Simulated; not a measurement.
Born–Oppenheimer molecular dynamics of BClFH2N (6 atoms, charge 0, multiplicity 1). It starts from a relaxed structure.

All numbers below come from RKS LDA/def2-SVP.

```json
{
  "ensemble": "NVT, Langevin thermostat",
  "time step": "0.5 fs",
  "steps asked": "250",
  "set temperature": "300 K",
  "friction": "0.001 /fs",
  "seed": "247404"
}
```

Frames 2.5 fs apart, positions in Å.

Velocities at 25 fs (Å/ps):

```
B 1.41 4.12 0.38
F -2.61 2.36 -2.85
Cl -2.27 0.92 2.66
N 6.01 -5.80 -3.15
H -2.22 -4.37 -8.66
H -16.05 15.84 -1.20
```

```xyz
6
Properties=species:S:1:pos:R:3 time_fs=25 energy_less_start_eV=0.052 T=186
B -0.067 -0.048 -0.067
F -0.059 -0.420 1.204
Cl 1.450 0.495 -0.811
N -1.225 -0.057 -0.830
H -2.119 -0.438 -0.457
H -1.209 -0.056 -1.858
6
Properties=species:S:1:pos:R:3 time_fs=27.5 energy_less_start_eV=0.042 T=213
B -0.062 -0.037 -0.067
F -0.065 -0.415 1.197
Cl 1.445 0.496 -0.803
N -1.212 -0.074 -0.838
H -2.105 -0.442 -0.482
H -1.245 -0.011 -1.857
6
Properties=species:S:1:pos:R:3 time_fs=30 energy_less_start_eV=0.045 T=216
B -0.056 -0.027 -0.069
F -0.071 -0.410 1.191
Cl 1.440 0.498 -0.796
N -1.203 -0.095 -0.847
H -2.080 -0.445 -0.498
H -1.266 0.051 -1.853
6
Properties=species:S:1:pos:R:3 time_fs=32.5 energy_less_start_eV=0.034 T=231
B -0.050 -0.018 -0.072
F -0.077 -0.406 1.187
Cl 1.435 0.499 -0.788
N -1.195 -0.116 -0.857
H -2.079 -0.467 -0.480
H -1.263 0.128 -1.854
6
Properties=species:S:1:pos:R:3 time_fs=35 energy_less_start_eV=0.050 T=211
B -0.049 -0.012 -0.078
F -0.083 -0.402 1.184
Cl 1.431 0.500 -0.782
N -1.189 -0.138 -0.867
H -2.075 -0.489 -0.455
H -1.244 0.205 -1.834
6
Properties=species:S:1:pos:R:3 time_fs=37.5 energy_less_start_eV=0.069 T=176
B -0.054 -0.009 -0.083
F -0.088 -0.397 1.183
Cl 1.429 0.502 -0.775
N -1.187 -0.159 -0.876
H -2.052 -0.499 -0.448
H -1.224 0.271 -1.800
6
Properties=species:S:1:pos:R:3 time_fs=40 energy_less_start_eV=0.096 T=140
B -0.065 -0.010 -0.085
F -0.094 -0.392 1.182
Cl 1.429 0.505 -0.770
N -1.184 -0.180 -0.884
H -2.034 -0.503 -0.455
H -1.215 0.324 -1.772
6
Properties=species:S:1:pos:R:3 time_fs=42.5 energy_less_start_eV=0.099 T=132
B -0.077 -0.016 -0.087
F -0.100 -0.387 1.183
Cl 1.430 0.508 -0.766
N -1.179 -0.197 -0.893
H -2.057 -0.509 -0.459
H -1.224 0.357 -1.749
6
Properties=species:S:1:pos:R:3 time_fs=45 energy_less_start_eV=0.101 T=128
B -0.086 -0.025 -0.085
F -0.107 -0.381 1.186
Cl 1.432 0.513 -0.761
N -1.178 -0.213 -0.902
H -2.079 -0.508 -0.480
H -1.250 0.373 -1.736
6
Properties=species:S:1:pos:R:3 time_fs=47.5 energy_less_start_eV=0.094 T=135
B -0.092 -0.038 -0.082
F -0.113 -0.374 1.191
Cl 1.435 0.517 -0.757
N -1.182 -0.227 -0.911
H -2.079 -0.500 -0.518
H -1.280 0.370 -1.739
6
Properties=species:S:1:pos:R:3 time_fs=50 energy_less_start_eV=0.095 T=133
B -0.097 -0.052 -0.078
F -0.119 -0.367 1.197
Cl 1.437 0.523 -0.752
N -1.188 -0.240 -0.920
H -2.094 -0.499 -0.545
H -1.302 0.348 -1.752
6
Properties=species:S:1:pos:R:3 time_fs=52.5 energy_less_start_eV=0.092 T=137
B -0.099 -0.065 -0.077
F -0.124 -0.361 1.203
Cl 1.439 0.528 -0.748
N -1.195 -0.250 -0.930
H -2.125 -0.508 -0.555
H -1.309 0.309 -1.774
```

Of the whole run (125 fs, mean temperature of the second half 164 K): The mean temperature of the second half is 45 % below the set value. A run of 0.12 ps of so small a system gives no equilibrium averages.

Time of the run: 3.4 min on 1 thread of Arm Neoverse V2, on a shared host, peak memory 0.11 GiB.
